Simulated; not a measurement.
Q: Charge is removed step by step from the 3p (averaged over the sub-levels emptied) level of neutral aluminium, starting from [Ne] 3s2 3p1. Code: a radial shooting solver on a logarithmic mesh with Libxc functionals. Model: Dirac Kohn-Sham, PBEsol, spin-unpolarised, spherical densities, finite nucleus; open shells are shared between the two j in proportion to 2j + 1; Fermi nuclear charge, rms radius 3.061 fm. At the starting occupation the eigenvalue is -2.689 eV. Estimate the energy to remove one whole electron from this level, the eigenvalue at the end, and how far E(n) bends from a straight line.

A: Delta-SCF 5.736 eV; final eigenvalue -9.026 eV; the deviation from the straight line is -0.794 eV at 0.5 electron removed, the largest on the grid computed. Slater's transition state (half an electron removed) gives 5.676 eV. Integrating minus the eigenvalue over the occupation (Janak's theorem) gives 5.736 eV. The mean slope of the eigenvalue, de/dn, is 6.34 eV per electron. Ionisation energy of Al in the NIST Atomic Spectra Database: 5.986 eV (measured).

Beside tabulated values, note that spin-unpolarised runs miss the spin-polarisation part of the exchange energy of open shells.

Run times: 9 timed runs behind this took 0.08 to 0.1 s of wall time each (median 0.09 s), on one thread (processor not recorded).
